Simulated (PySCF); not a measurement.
Gas-phase reaction: 4 Si(OH)₃OCH₃ + 2 H₂O + Si₂H₆ + C₂H₂ (acetylene) → 6 CH₃Si(OH)₃

Computed with PySCF and rigid-rotor harmonic-oscillator thermochemistry at 1 bar. † marks an energy on the PBE0/def2-TZVP geometry and frequencies; other levels use their own. 6-31G* has spherical d functions here. All species are closed-shell singlets. Si(OH)₃OCH₃, CH₃Si(OH)₃: computed as isolated molecules; such fragments, hydroxides, amides, oligomers or adducts are transient or little studied in the gas.

| level | ΔH°(298 K), kJ |
|---|---|
| HF/6-31G* | [?] |
| HF/def2-TZVP† | [?] |
| PBE/def2-SVP | -881 |
| PBE/def2-TZVP† | [?] |
| r2SCAN/def2-TZVP† | -974 |
| ωB97M-V/def2-TZVP† | -962 |

Problem. Complete the blanks.

Solution. 
- HF/6-31G*, ΔH°(298 K), kJ: -821
- HF/def2-TZVP†, ΔH°(298 K), kJ: -857
- PBE/def2-TZVP†, ΔH°(298 K), kJ: -926
